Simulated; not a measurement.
A set of 12 reactions (group exchange), with CCSD(T)/CBS values in kJ/mol:

| reaction | ΔE |
| --- | --- |
| `C[O][Al]([OH])[CH2]Cl` + `FCCl` → `C[O][Al]([OH])[Cl]` + `FCCCl` | -196.8 |
| `FBN[CH2][SnH3]` + `BN` → `NBBF` + `N[CH2][SnH3]` | 175.3 |
| `B[Se]C(C)O` + `F[SiH3]` → `B[Se][SiH2]F` + `CCO` | -84.1 |
| `BCO[SiH2][AlH2]` + `CC[SiH2]C` → `BCC[SiH2]C` + `CO[SiH2][AlH2]` | -3.3 |
| `C[SiH2][AlH][AlH2]` + `[SnH4]` → `C[SiH2][AlH][SnH3]` + `[AlH3]` | -45.8 |
| `[F][In]([SH])[O][SiH3]` + `[SiH3]CS` → `[SiH3]C([SiH3])S` + `[OH][In]([F])[SH]` | 96.0 |
| `BCO[SiH2][AlH2]` + `C[SiH2]Cl` → `C[SiH](Cl)[SiH2][AlH2]` + `BCO` | 34.5 |
| `C[SiH2][B]([AlH2])[SiH3]` + `C[SiH3]` → `[AlH2][CH2][SiH3]` + `C[SiH2]B[SiH3]` | -9.3 |
| `OC(O)(F)[SiH3]` + `C#N` → `N#CC(O)(F)[SiH3]` + H₂O | -2.7 |
| `F[SiH2][SnH3]` + `CSC` → `CS[CH2][SnH3]` + `F[SiH3]` | 31.9 |
| `CC[SiH](C)F` + `[AlH3]` → `CC[SiH](F)[AlH2]` + CH₄ | 13.0 |
| `F[SiH2][SnH3]` + `C#CC` → `CC#[C][SnH3]` + `F[SiH3]` | -2.5 |

Computed with an electronic-structure code on PBE0-D4/def2-TZVP structures; ΔE is electronic, products minus reactants. CCSD(T)/CBS adds triple-zeta CCSD(T) − MP2 to the extrapolated MP2 energy (def2 sets, frozen cores). This one scheme is used for every species. Functionals use def2-TZVPP. B3LYP here is the variant with VWN-RPA as its local correlation; programs differ in this. Elements past krypton have def2 core potentials. For In, Se, Sn outer-core shells are correlated without core-valence functions, which leaves a few kJ/mol of doubt a bond. Scalar relativity is left out up to krypton. One conformer a species, not always the lowest. Close contacts that the SMILES don't draw, and that count in the energies: Al···Cl 2.52 Å in `C[SiH](Cl)[SiH2][AlH2]`; O···B 1.68 Å in `BCO`.

(1) Give the mean, mean absolute and largest difference (level minus CCSD(T)/CBS, kJ/mol) for: PBE-D4, r2SCAN-D4, PBE0-D4, B3LYP-D4, ωB97M-V, PBE, HF/def2-TZVPP, MP2/def2-TZVPP, CCSD/def2-TZVPP, MP2/def2-QZVPP, SCS-MP2/def2-QZVPP, HF/CBS(def2), MP2/CBS(def2), CCSD/CBS(def2). (An estimate is asked.)

The largest T1 diagnostic in the set is 0.016, for `[OH][In]([F])[SH]` (customary mark 0.02).

CCSD(T)/CBS is a level of theory with its own doubt, and the functionals carry their triple-zeta basis error, so these figures describe this set and don't rank the functionals.

## Answers

(1) Computed: 
```csv
level,mean,mean absolute,largest
PBE-D4,0.8,12.9,-33.8
r2SCAN-D4,2.4,5.7,-12.9
PBE0-D4,0.7,8.2,-22.1
B3LYP-D4,3.9,4.6,10.6
ωB97M-V,1.7,3.7,7.8
PBE,1.5,11.9,-27.8
HF/def2-TZVPP,7.7,17.0,77.4
MP2/def2-TZVPP,-2.0,5.3,-13.7
CCSD/def2-TZVPP,1.6,3.8,10.7
MP2/def2-QZVPP,-2.2,4.9,-8.7
SCS-MP2/def2-QZVPP,-0.2,5.8,14.8
HF/CBS(def2),8.0,17.5,81.1
MP2/CBS(def2),-2.5,4.8,-11.1
CCSD/CBS(def2),1.1,2.9,12.9
```

Wall-clock times of runs on species here (3 to 16 atoms): PBE-D4/def2-TZVPP single point (43 runs), 0.25 to 5.5 s each on 2 to 4 threads, plus one NVIDIA H100 GPU for one of the runs; B3LYP-D4/def2-TZVPP single point (43 runs), 0.25 to 10 s each on 2 to 4 threads, plus one NVIDIA H100 GPU for one of the runs; B97M-V/def2-TZVPP single point (27 runs), 0.55 to 17 s each on 2 to 4 threads; wB97M-V/def2-TZVPP single point (43 runs), 0.55 to 25 s each on 2 to 4 threads, plus one NVIDIA H100 GPU for one of the runs; PBE0-D4/def2-TZVP relaxation (42 runs), 0.8 s to 4 min each on 2 to 4 threads, plus one NVIDIA H100 GPU for one of the runs; PBE0-D4/def2-TZVP vibrational analysis (27 runs), 0.8 s to 4.4 min each on 2 to 4 threads. They ran on various AMD EPYC, Arm Neoverse and Intel Xeon processors (where recorded). Some hosts and some GPUs were shared, so the times are rough. The program was a development build.
